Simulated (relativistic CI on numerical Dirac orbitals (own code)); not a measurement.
**What each ingredient does to the levels of Po XXVI**

Base calculation: Dirac-Coulomb-Breit CI, separate exchange-only KLI orbitals for each configuration, model QED (radiative potential, 1s self-energy scaled to tabulated hydrogen-like ionisation energies), unscaled Slater integrals.

Configuration list (outside the closed core [Ar] 3d10): 4s2.4p6.4d10.4f13, 4s2.4p6.4d10.4f12.5s, 4s2.4p6.4d10.4f11.5s2, 4s2.4p6.4d10.4f12.5p, 4s2.4p6.4d9.4f14, 4s2.4p6.4d10.4f11.5s.5p, 4s2.4p6.4d10.4f11.5p2, 4s2.4p6.4d10.4f11.5s.5d, 4s2.4p6.4d10.4f12.5d, 4s2.4p6.4d9.4f12.5s2, 4s2.4p5.4d10.4f14, 4s2.4p6.4d10.4f12.6s, 4s2.4p6.4d9.4f13.5p, 4s2.4p6.4d10.4f12.5g, 4s.4p6.4d10.4f14, 4s2.4p6.4d10.4f12.6d. Levels of other configurations are missing.

Variants: (1) configuration mixing switched off; (2) QED terms removed. Shifts of the energy above 4s2.4p6.4d10.4f13 2F°_7/2, in cm⁻¹, for the lowest level and the first level of each name with at least 55 % of one term (blank where a level changes its place among those of its configuration and J or its character, or is not in the variant):

```
                         Level     Base   Δ(1)    Δ(2)
     4s2.4p6.4d10.4f13 2F°_7/2        0      0       0
     4s2.4p6.4d10.4f13 2F°_5/2    49439     +2    -184
  4s2.4p6.4d10.4f12.5s 4H_13/2   597722  +2263   -4842
   4s2.4p6.4d10.4f12.5s 4F_9/2   612083  +2396   -4831
   4s2.4p6.4d10.4f12.5s 4H_9/2   648500  +2458   -5021
   4s2.4p6.4d10.4f12.5s 4F_7/2   658866  +2564   -5025
   4s2.4p6.4d10.4f12.5s 2F_7/2   668727  +2152   -5011
   4s2.4p6.4d10.4f12.5s 4P_1/2   703499  +3445   -4898
  4s2.4p6.4d10.4f12.5s 2I_13/2   711295  +2553   -5004
  4s2.4p6.4d10.4f12.5s 2I_11/2   711563  +2910   -5004
   4s2.4p6.4d10.4f12.5s 4P_3/2   720582  +3248   -5023
   4s2.4p6.4d10.4f12.5s 2P_1/2   731357  +2544   -4988
   4s2.4p6.4d10.4f12.5s 2S_1/2   833227  +3189   -5143
 4s2.4p6.4d10.4f12.5p 4G°_11/2  1032149   -350    -798
 4s2.4p6.4d10.4f12.5p 2K°_13/2  1143181   -365    -968
 4s2.4p6.4d10.4f12.5p 2H°_11/2  1147290   -241    -970
  4s2.4p6.4d10.4f12.5p 4P°_1/2  1150533   -348    -978
  4s2.4p6.4d10.4f12.5p 2P°_1/2  1267429   -326   -1112
4s2.4p6.4d10.4f11.5s2 4I°_15/2  1270064  +8408   -9831
4s2.4p6.4d10.4f11.5s2 4I°_13/2  1314092  +8369  -10007
 4s2.4p6.4d10.4f11.5s2 4F°_7/2  1350908  +8974   -9991
```

At this charge transitions that keep the count of f electrons are usually good to a few per cent. Terms inside the open d or f shell come out too wide with unscaled integrals, by 10 to 20 % near the neutral atom and by less at high charge. Levels that differ in their count of f electrons can be misplaced by several ten thousand cm⁻¹, since the correlation energy of f electrons is missing or only estimated; rates across such gaps can be off by orders of magnitude.

Ionisation energy from one configuration of each of the two ions, the ground ones as tabulated or assumed: base 831.441 eV. The NIST ASD value (theoretical) is 800 ± 40 eV.

LS names give the leading component of a level, which can be under half, so a name can repeat, a term be missing and a line seem to break the LS rules.

Cost: 3 timed runs behind this needed 2.1 to 2.3 s of wall time each, on one thread (processor not recorded).
